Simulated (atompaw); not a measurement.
## berkelium (Bk): PAW (atompaw) pseudisation with PBE, scalar-relativistic reference atom.

berkelium, PAW, made with atompaw 4.2.0.5 (PBE, scalar-relativistic). Core [Xe] 4f14 5d10 5f8, reference 6s2 6p6 6d1 7s1.5 7p0 (charge +0.5). Waves: 6s (bound): rc 2.45 bohr; 7s (bound): rc 3.00 bohr; 6p (bound): rc 2.10 bohr; 7p (bound, empty): rc 3.00 bohr; 6d (bound): rc 3.00 bohr; 6d channel at 0.55 Ry: rc 2.55 bohr. Local part: ultrasoft scheme with l = 3 at 1 Ry, radius 2.50 bohr. Core correction: smooth core density matched at 1.70 bohr. Augmentation charge: sinc compensation charge, radius 2.70 bohr; PAW radius 3.00 bohr; waves and projectors: custom rrkj vanderbiltortho.

Results:

- Cutoffs needed: 18 Ry and 30 Ry (the cutoffs (Ry, on a coarse ladder) from which the occupation-weighted sum of valence levels, in a spherical-Bessel basis at the reference potential, stays within 10 and 1 mRy of its value at 400 Ry)
- Ghost test: no extra level below or beside the all-electron valence levels (s, p, d, f tested) (spherical-Bessel basis up to 400 Ry, 20 bohr box)
- Lowest eigenvalue of the overlap operator: 0.02 (p channel)
- Overlap eigenvalues printed by atompaw (projector basis): 0.00362, 0.0177, 0.356, 13.6, 32.4, 44.1
- Share of each valence orbital outside the PAW sphere: 6s 0 %, 7s 67 %, 6p 2 %, 7p 92 %, 6d 41 %

Generation and tests took about 23 s on one core of a shared server CPU.
